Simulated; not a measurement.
Isolated molecules relaxed with PBE0-D4/def2-TZVP; ΔE leaves out vibrations. CCSD(T)/CBS adds triple-zeta CCSD(T) − MP2 to the extrapolated MP2 energy (def2 sets, frozen cores). Functionals use def2-TZVPP. Scalar relativity is left out up to krypton. One conformer a species, not always the lowest.

`[CH3][Zn][CH2]Cl` + `CN([SiH3])[SiH3]` → `[CH3][Zn][N]([SiH3])[SiH3]` + `CCCl`  (formal exchange of groups at a Zn–C bond)

```tsv
species	r2SCAN-D4 energy (Eh)
`[CH3][Zn][CH2]Cl`	-2318.75713
`CN([SiH3])[SiH3]`	-677.22411
`[CH3][Zn][N]([SiH3])[SiH3]`	-2456.63986
`CCCl`	-539.38743
```

Task: Work out ΔE.

Result: ΔE = (-2456.63986) + (-539.38743) − (-2318.75713) − (-677.22411) = -0.04605 Eh = -120.9 kJ/mol. CCSD(T)/CBS gives -122.7 kJ/mol.

Largest T1 diagnostic among the species: 0.014.

From PBE to PBE0 (25 % exact exchange), in def2-TZVPP and without D4, ΔE moves by −5.1 kJ/mol.

Wall times of runs on species here: PBE0-D4/def2-TZVP vibrational analysis (3 runs), 66 s to 2.6 min each. They ran on 2 to 4 threads of various AMD EPYC, Arm Neoverse and Intel Xeon processors, plus one NVIDIA H100 GPU for one of the runs. Shared hosts and GPUs; development build.
